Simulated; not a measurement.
Values are calculated unless marked as measured or tabulated.
Isoelectronic series with 7 electrons, all held in the configuration [He] 2s2 2p3, which need not be the ground one along the series. Level of theory: Dirac Kohn-Sham, PBEsol, spin-unpolarised, spherical densities, finite nucleus; open shells are shared between the two j in proportion to 2j + 1; Fermi nuclear charge, rms radius of each element as measured or else 0.836 A^(1/3) + 0.57 fm (a radial shooting solver on a logarithmic mesh with Libxc functionals). Total energies (hartree) and orbital eigenvalues (hartree) (* marks an orbital that is empty in some or all of the ions):

[
 {"ion": "Ar11+", "E (hartree)": "-453.76452", "3p3/2*": "-8.19785", "3p1/2*": "-8.22157", "3s1/2*": "-8.80371", "2p3/2": "-21.28260", "2p1/2": "-21.38499", "2s1/2": "-23.32614", "1s1/2": "-129.9625"},
 {"ion": "V16+", "E (hartree)": "-767.81676", "3p3/2*": "-16.44005", "3p1/2*": "-16.51769", "3s1/2*": "-17.34959", "2p3/2": "-40.89696", "2p1/2": "-41.20924", "2s1/2": "-43.85957", "1s1/2": "-223.4463"},
 {"ion": "Ni21+", "E (hartree)": "-1166.24651", "3p3/2*": "-27.48534", "3p1/2*": "-27.67889", "3s1/2*": "-28.76521", "2p3/2": "-66.79455", "2p1/2": "-67.54308", "2s1/2": "-70.91947", "1s1/2": "-342.9155"},
 {"ion": "As26+", "E (hartree)": "-1650.68666", "3p3/2*": "-41.34655", "3p1/2*": "-41.75471", "3s1/2*": "-43.10189", "2p3/2": "-98.99613", "2p1/2": "-100.5355", "2s1/2": "-104.6600", "1s1/2": "-488.8894"},
 {"ion": "Sr31+", "E (hartree)": "-2223.18229", "3p3/2*": "-58.04141", "3p1/2*": "-58.80987", "3s1/2*": "-60.42610", "2p3/2": "-137.5300", "2p1/2": "-140.3778", "2s1/2": "-145.2778", "1s1/2": "-662.0229"},
 {"ion": "Tc36+", "E (hartree)": "-2886.23043", "3p3/2*": "-77.59203", "3p1/2*": "-78.92505", "3s1/2*": "-80.82034", "2p3/2": "-182.4312", "2p1/2": "-187.3073", "2s1/2": "-193.0163", "1s1/2": "-863.1178"},
 {"ion": "Cd41+", "E (hartree)": "-3642.84502", "3p3/2*": "-100.0247", "3p1/2*": "-102.1987", "3s1/2*": "-104.3850", "2p3/2": "-233.7418", "2p1/2": "-241.6141", "2s1/2": "-248.1718", "1s1/2": "-1093.144"},
 {"ion": "I46+", "E (hartree)": "-4496.63770", "3p3/2*": "-125.3699", "3p1/2*": "-128.7493", "3s1/2*": "-131.2407", "2p3/2": "-291.5104", "2p1/2": "-303.6487", "2s1/2": "-311.1020", "1s1/2": "-1353.264"},
 {"ion": "Ce51+", "E (hartree)": "-5451.9109", "3p3/2*": "-153.6628", "3p1/2*": "-158.7189", "3s1/2*": "-161.5318", "2p3/2": "-355.7926", "2p1/2": "-373.8325", "2s1/2": "-382.2363", "1s1/2": "-1644.866"},
 {"ion": "Eu56+", "E (hartree)": "-6513.7610", "3p3/2*": "-184.9426", "3p1/2*": "-192.2771", "3s1/2*": "-195.4297", "2p3/2": "-426.6512", "2p1/2": "-452.6725", "2s1/2": "-462.0880", "1s1/2": "-1969.590"},
 {"ion": "Er61+", "E (hartree)": "-7688.3328", "3p3/2*": "-219.2537", "3p1/2*": "-229.6266", "3s1/2*": "-233.1400", "2p3/2": "-504.1559", "2p1/2": "-540.7790", "2s1/2": "-551.2774", "1s1/2": "-2329.419"},
 {"ion": "Ta66+", "E (hartree)": "-8982.9509", "3p3/2*": "-256.6451", "3p1/2*": "-271.0106", "3s1/2*": "-274.9080", "2p3/2": "-588.3844", "2p1/2": "-638.8906", "2s1/2": "-650.5508", "1s1/2": "-2726.712"},
 {"ion": "Pt71+", "E (hartree)": "-10406.4422", "3p3/2*": "-297.1711", "3p1/2*": "-316.7227", "3s1/2*": "-321.0286", "2p3/2": "-679.4218", "2p1/2": "-747.9077", "2s1/2": "-760.8137", "1s1/2": "-3164.311"},
 {"ion": "Bi76+", "E (hartree)": "-11969.4644", "3p3/2*": "-340.8915", "3p1/2*": "-367.1202", "3s1/2*": "-371.8576", "2p3/2": "-777.3612", "2p1/2": "-868.9380", "2s1/2": "-883.1694", "1s1/2": "-3645.630"},
 {"ion": "Ra81+", "E (hartree)": "-13684.7999", "3p3/2*": "-387.8719", "3p1/2*": "-422.6427", "3s1/2*": "-427.8234", "2p3/2": "-882.3045", "2p1/2": "-1003.361", "2s1/2": "-1018.960", "1s1/2": "-4174.733"},
 {"ion": "Np86+", "E (hartree)": "-15569.3812", "3p3/2*": "-438.1835", "3p1/2*": "-483.8405", "3s1/2*": "-489.4762", "2p3/2": "-994.3601", "2p1/2": "-1152.926", "2s1/2": "-1169.936", "1s1/2": "-4757.081"},
 {"ion": "Cf91+", "E (hartree)": "-17642.6835", "3p3/2*": "-491.9044", "3p1/2*": "-551.4089", "3s1/2*": "-557.4655", "2p3/2": "-1113.647", "2p1/2": "-1319.880", "2s1/2": "-1338.187", "1s1/2": "-5398.764"},
 {"ion": "Lr96+", "E (hartree)": "-19930.4669", "3p3/2*": "-549.1193", "3p1/2*": "-626.2499", "3s1/2*": "-632.6297", "2p3/2": "-1240.293", "2p1/2": "-1507.188", "2s1/2": "-1526.450", "1s1/2": "-6107.879"},
 {"ion": "Hs101+", "E (hartree)": "-22467.1612", "3p3/2*": "-609.9194", "3p1/2*": "-709.5646", "3s1/2*": "-716.0670", "2p3/2": "-1374.430", "2p1/2": "-1718.874", "2s1/2": "-1738.378", "1s1/2": "-6895.233"},
 {"ion": "Og111+", "E (hartree)": "-28468.2767", "3p3/2*": "-742.6816", "3p1/2*": "-908.7400", "3s1/2*": "-913.4967", "2p3/2": "-1665.778", "2p1/2": "-2240.134", "2s1/2": "-2252.765", "1s1/2": "-8759.211"}
]

Timing: 20 timed runs behind this needed 0.05 to 0.06 s of wall time each (median 0.05 s), on one thread (processor not recorded).
